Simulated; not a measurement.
Reaction (ligand exchange at the Si–C bond): `CC(C)(C)C[Si](F)(F)F` + `F[Si](F)(F)S` → `F[Si](F)(F)S[Si](F)(F)F` + `CC(C)(C)C`

Gas-phase electronic energies from the program, PBE0-D4/def2-TZVP geometries. CCSD(T)/CBS is the MP2 limit (def2-TZVPP, def2-QZVPP) plus CCSD(T) − MP2 in def2-TZVPP, frozen cores. Functionals use def2-TZVPP. Each species was taken in one conformer, which may not be the lowest.

```json
{"level": "LDA (SPW92)", "ΔE (kJ/mol)": "-38.7"}
{"level": "CAM-B3LYP-D4", "ΔE (kJ/mol)": "-42.3"}
{"level": "ωB97M-V", "ΔE (kJ/mol)": "-43.2"}
{"level": "CCSD/CBS(def2)", "ΔE (kJ/mol)": "-44.4"}
```

**Question.** What does CCSD(T)/CBS give? (An estimate is asked.)

**Answer.** The program gave: -44.7 kJ/mol. The listed levels differ from it by 6.0, 2.4, 1.5, 0.3 kJ/mol.

Largest T1 diagnostic among the species: 0.012.

Leaving LDA and LC-ωPBE aside and taking each functional with its dispersion term where it has one, the values, not all of them listed here, spread over 9.2 kJ/mol, from revPBE-D4 to CAM-B3LYP-D4. LDA lies +8.4 kJ/mol from PBE without D4. At CCSD(T), def2-SVP lies +12.1 kJ/mol from the extrapolated value and def2-TZVPP +2.9 kJ/mol.

CCSD(T)/CBS has its own doubt, a few kJ/mol and more with outer-core shells, so smaller differences from it don't rank the levels.

Wall-clock times of runs on species here: PBE0-D4/def2-TZVP vibrational analysis (2 runs), 65 s to 1.7 min each. They ran on 2 to 3 threads (processor not recorded), plus one NVIDIA H100 GPU for one of the runs. Some shared GPUs; development build.
